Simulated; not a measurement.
Reaction (redistribution): `C[SiH2]BO[SiH3]` + `FB1N[SiH2]1` → `FBO[SiH3]` + `C[SiH2]B1N[SiH2]1`

Calculated with an electronic-structure code (gas phase, PBE0-D4/def2-TZVP geometries, no zero-point term in ΔE). CCSD(T)/CBS adds triple-zeta CCSD(T) − MP2 to the extrapolated MP2 energy (def2 sets, frozen cores). Each species was taken in one conformer, which may not be the lowest.

| species | CCSD(T)/CBS(def2) energy (Eh) |
| --- | --- |
| `C[SiH2]BO[SiH3]` | -721.66084 |
| `FB1N[SiH2]1` | -470.22728 |
| `FBO[SiH3]` | -491.38634 |
| `C[SiH2]B1N[SiH2]1` | -700.52771 |

Work out ΔE.

ΔE = (-491.38634) + (-700.52771) − (-721.66084) − (-470.22728) = -0.02593 Eh = -16.3 kcal/mol.

Largest T1 diagnostic among the species: 0.014.

In def2-TZVPP, CCSD(T) changes the Hartree–Fock value by −0.8 kcal/mol (the triples alone add −0.3 kcal/mol) and MP2 changes it by −1.6 kcal/mol.

Wall times of runs on species here: CCSD(T)/def2-TZVPP single point (4 runs), 14 s to 3.7 min each. They ran on 2 to 4 threads of various AMD EPYC and Arm Neoverse processors, plus one NVIDIA H100 GPU for one of the runs. Shared hosts and GPUs; development build.
